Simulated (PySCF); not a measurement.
The PySCF input:
```python
from pyscf import gto, scf, dft

mol = gto.M(
    atom='''
C     2.488202   -0.713064    0.304462
C     1.262885   -0.770349   -0.102942
C     0.033435   -0.801257   -0.513947
C    -0.923919    0.358028   -0.415363
C    -2.042325    0.080580    0.583761
F    -0.255073    1.502463   -0.024895
H     2.762295   -0.969979    1.314966
H     3.289012   -0.409253   -0.350139
H    -0.389914   -1.695625   -0.950016
H    -1.340962    0.583714   -1.408542
H    -2.617543   -0.784067    0.265239
H    -1.616164   -0.114047    1.565298
H    -2.700735    0.943456    0.651424
''',
    basis='pcseg-0',
    charge=0,
    spin=0,
    verbose=4,
    max_memory=1800,
)

mf = dft.RKS(mol)
mf.xc = 'pbe'
mf = mf.density_fit(auxbasis='def2-universal-jkfit')
mf.kernel()
```

Task: What does this run give for the Mulliken (on the basis functions themselves) charges in atom order, nuclear repulsion energy?

Result: 
The Mulliken (on the basis functions themselves) charges in atom order comes out as C1 -0.36, C2 -0.08, C3 -0.24, C4 0.05, C5 -0.58, F6 -0.34, H7 0.22, H8 0.22, H9 0.23, H10 0.23, H11 0.21, H12 0.23, H13 0.23 and the nuclear repulsion energy is 220.0916 Eh.
